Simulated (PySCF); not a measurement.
Run record: excited-state job, `O=C=C(CF)CCC`.

Method: TDDFT PBE0/def2-SVPD, vertical, gas phase, core orbitals frozen in the response (PySCF 2.14.0, density-fitted response routines). Geometry: GFN2-xTB. The input is one job of a driver script: a line of settings, then coordinates in Å.

Command:
```bash
OMP_NUM_THREADS=1 python probes_run.py task.json out
```

Input:
```
{"job": {"kind": "uv", "xc": "PBE0", "basis": "def2-SVPD", "nstates": 6, "ntriplets": 2}, "charge": 0, "multiplicity": 1}
C     -1.882683    -0.578179    -1.567586
C     -1.129131    -0.341704    -0.264628
C      0.207419     0.360451    -0.519080
C      0.959087     0.629329     0.770241
C      0.964164     1.816189     1.296332
O      0.922756     2.877961     1.769645
C      1.766831    -0.484820     1.368340
F      2.956143    -0.650181     0.682928
H     -2.827765    -1.079406    -1.373876
H     -2.090401     0.366893    -2.064582
H     -1.296180    -1.198639    -2.241358
H     -1.735818     0.273951     0.402669
H     -0.954538    -1.297879     0.232765
H      0.837745    -0.261563    -1.158413
H      0.023642     1.302436    -1.038247
H      2.035505    -0.284206     2.409344
H      1.236227    -1.438604     1.285596
```

Output:
```
coarse grid: 14272 points
cycle   1  E = -408.1728463250  dE =  9.906e-01  |g| = 7.469e-01  |ddm| = 6.726e+00
cycle   2  E = -407.9205142568  dE =  2.523e-01  |g| = 1.402e+00  |ddm| = 2.294e+00
cycle   3  E = -408.2739631321  dE = -3.534e-01  |g| = 2.304e-01  |ddm| = 1.419e+00
cycle   4  E = -408.2852738817  dE = -1.131e-02  |g| = 6.897e-02  |ddm| = 3.695e-01
cycle   5  E = -408.2862597670  dE = -9.859e-04  |g| = 1.842e-02  |ddm| = 1.556e-01
cycle   6  E = -408.2863417741  dE = -8.201e-05  |g| = 4.300e-03  |ddm| = 4.927e-02
cycle   7  E = -408.2863463474  dE = -4.573e-06  |g| = 1.181e-03  |ddm| = 8.544e-03
final grid: 138408 points
cycle   8  E = -408.3533239737  dE = -2.915e-05  |g| = 1.370e-02  |ddm| = 2.010e-01
cycle   9  E = -408.3532121371  dE =  1.118e-04  |g| = 2.721e-02  |ddm| = 4.663e-02
cycle  10  E = -408.3533615358  dE = -1.494e-04  |g| = 3.308e-03  |ddm| = 3.073e-02
cycle  11  E = -408.3533639922  dE = -2.456e-06  |g| = 3.032e-04  |ddm| = 4.692e-03
cycle  12  E = -408.3533640079  dE = -1.570e-08  |g| = 1.387e-04  |ddm| = 8.355e-04
cycle  13  E = -408.3533640112  dE = -3.270e-09  |g| = 3.782e-05  |ddm| = 2.125e-04
cycle  14  E = -408.3533640115  dE = -2.733e-10  |g| = 1.132e-05  |ddm| = 9.293e-05
converged SCF energy = -408.3533640115

Static polarisability (au): isotropic 76.888, principal 61.701 75.794 93.168

Singlet excitations
state   eV       nm        f      main configurations
  1   3.7032    334.8   0.00026   H->L 0.99
  2   6.1190    202.6   0.00937   H->L+1 0.92
  3   6.7771    182.9   0.04444   H->L+2 0.74, H-2->L 0.13
  4   6.9597    178.1   0.00957   H->L+3 0.67, H-2->L 0.11
  5   7.1376    173.7   0.00676   H->L+4 0.88, H->L+3 0.08
  6   7.3990    167.6   0.02075   H->L+5 0.42, H-2->L 0.30, H->L+3 0.11

Triplet excitations (Tamm-Dancoff, eV): 3.3059 5.1827
```

The SCF starts on a coarse grid where the log names one; the energy can jump when the final grid takes over, and dE then counts from the start density on the new grid. H and L stand for HOMO and LUMO; the number after each pair is its weight.

Question: Which computed singlet has the largest oscillator strength, and what do all of them sum to?

Answer: State 3 at 6.78 eV (183 nm), f = 0.044; the 6 states sum to 0.091.

Question: Give S1 in cm⁻¹ and kJ/mol.

Answer: 3.7032 eV × 8065.54 = 29868 cm⁻¹; × 96.485 = 357.3 kJ/mol.

Summary of the converged run: HOMO -6.94 eV, LUMO -1.13 eV; lowest singlet 3.70 eV; lowest triplet 3.31 eV (Tamm–Dancoff); mean polarisability 76.9 au.

Time: 90 s (grids of density and orbitals included); peak memory 0.94 GiB. Hardware: an Arm Neoverse N1 with one thread, no GPU, shared host with 64 logical CPUs at a one-minute load of 61.

One conformer stands for the species.
Labels such as C1 count atoms from 1, the log's own numbers from 0.
